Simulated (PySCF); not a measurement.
Ranking problems on computed properties.

Species are written as SMILES; each is one conformer at its optimised geometry, gas phase, non-relativistic unless stated; the electronic structure was computed with PySCF and density fitting.

The conformers computed, where there is a choice (atom-mapped SMILES and torsion angles):
- `[F:1]/[CH:2]=[CH:3]/[CH2:4][Si@@H:5]([F:6])[CH2:7][SiH3:8]`: C2–C3–C4–Si5 -110°, C3–C4–Si5–F6 63°, C4–Si5–C7–Si8 -61°
- `[O:1]=[CH:2][CH2:3][O:4][Si:5]([SiH3:6])([SiH3:7])[SiH3:8]`: O1–C2–C3–O4 179°, C2–C3–O4–Si5 -174°, C3–O4–Si5–Si6 -61°
- `[H]/[N:1]=[CH:2]/[c:3]1[n:4][c:5]([F:6])[n:7][o:8]1`: N1–C2–C3–N4 180°
- `[CH2:1]=[CH:2][Si@H:3]([O:4][SiH3:5])[SiH2:6][O:7][SiH3:8]`: C1–C2–Si3–O4 167°, C2–Si3–O4–Si5 11°, C2–Si3–Si6–O7 -64°
- `[CH3:1][c:2]1[cH:3][c:4]([C:5]([F:6])([F:7])[F:8])[cH:9][n:10][n:11]1`: C3–C4–C5–F6 -95°
- `[SiH3:1][CH2:2][C@@H:3]1[SiH2:4][O:5][Si@@H:6]1[O:7][SiH3:8]`: Si1–C2–C3–Si4 172°, O5–Si6–O7–Si8 -50°
- `[CH3:1][SiH2:2]/[CH:3]=[C:4](/[SiH3:5])[CH:6]([F:7])[F:8]`: C1–Si2–C3–C4 -177°, C3–C4–C6–F7 90°
- `[CH3:1][CH2:2][P@H+:3]([CH3:4])[c:5]1[cH:6][cH:7][n:8][cH:9][cH:10]1`: C1–C2–P3–C4 -176°, C2–P3–C5–C6 -115°
- `[CH2:1]=[C:2]=[CH:3][Si:4]([Cl:5])([Cl:6])[Cl:7]`: C2–C3–Si4–Cl5 171°
- `[CH:1]#[C:2][SiH2:3][C:4]([SiH3:5])([SiH3:6])[CH:7]=[O:8]`: C2–Si3–C4–Si5 63°, Si3–C4–C7–O8 0°

The conformers of `CCC(=O)OC(=O)CCCl` and `C[S@@](=O)[C@H]1CCC2(CC2)C1` aren't listed.

Question: Rank by dipole moment, highest first (PBE0/pcSseg-1 at GFN2-xTB geometries).
A. `[H]/N=C/C1=NC(F)=NO1`
B. `C=C[Si@H](O[SiH3])[SiH2]O[SiH3]`
C. `[SiH3]C[C@@H]1[SiH2]O[Si@@H]1O[SiH3]`
D. `O=CCO[Si]([SiH3])([SiH3])[SiH3]`
E. `F/C=C/C[Si@@H](F)C[SiH3]`
F. `CC1=NN=CC(C(F)(F)F)=C1`

Answer: A (3.47 D), E (3.06 D), F (2.78 D), D (2.26 D), C (1.75 D), B (1.06 D).

Question: Rank by HOMO energy, highest first (PBE0/pcSseg-1 at GFN2-xTB geometries).
A. `Cc1cc(C(F)(F)F)cnn1`
B. `C[SiH2]/C=C(/[SiH3])C(F)F`
C. `[H]/N=C/c1onc(F)n1`
D. `CCC(=O)OC(=O)CCCl`
E. `C(=O)CO[Si]([SiH3])([SiH3])[SiH3]`
F. `C[S@@](=O)[C@H]1CCC2(CC2)C1`
G. `CC[P@H+](C)c1ccncc1`

Answer: F (-6.47 eV), A (-7.05 eV), E (-7.68 eV), D (-7.96 eV), B (-8.28 eV), C (-8.64 eV), G (-11.15 eV).

Question: Give the two extremes of that set in hartree.

Answer: `CC[P@H+](C)c1ccncc1`: -0.410 Eh; `C[S@@](=O)[C@H]1CCC2(CC2)C1`: -0.238 Eh.

Question: Rank by HOMO–LUMO gap, highest first (PBE0/pcSseg-1 at GFN2-xTB geometries).
A. `CC[P@H+](C)c1ccncc1`
B. `C=C=C[Si](Cl)(Cl)Cl`
C. `C=C[Si@H](O[SiH3])[SiH2]O[SiH3]`
D. `Cc1cc(C(F)(F)F)cnn1`
E. `C[S@@](=O)[C@H]1CCC2(CC2)C1`

Answer: E (7.36 eV), B (7.09 eV), C (6.61 eV), A (5.53 eV), D (4.99 eV).

Question: Give the two extremes of that set in kcal/mol.

Answer: `Cc1cc(C(F)(F)F)cnn1`: 115 kcal/mol; `C[S@@](=O)[C@H]1CCC2(CC2)C1`: 170 kcal/mol.

Question: Rank by smallest rotational constant, highest first (GFN2-xTB).
A. `C([SiH2]C(C=O)([SiH3])[SiH3])#C`
B. `CC[P@H+](C)C1=CC=NC=C1`
C. `c1c(C(F)(F)F)cnnc1C`
D. `[H]/N=C/c1nc(F)no1`

Answer: D (1.150 GHz), A (0.854 GHz), B (0.668 GHz), C (0.616 GHz).

Question: By how much do the two ends of that ranking differ?

Answer: By 0.534 GHz, between `[H]/N=C/c1nc(F)no1` and `Cc1cc(C(F)(F)F)cnn1`.

Run times: 12 timed runs behind this (PBE0/pcSseg-1 NMR shielding; inputs of 10 to 24 atoms) needed 12 s to 3.3 min of wall time each (median 47 s), on one thread of various AMD EPYC and Arm Neoverse processors (where recorded). Some hosts were shared, so the times are rough.
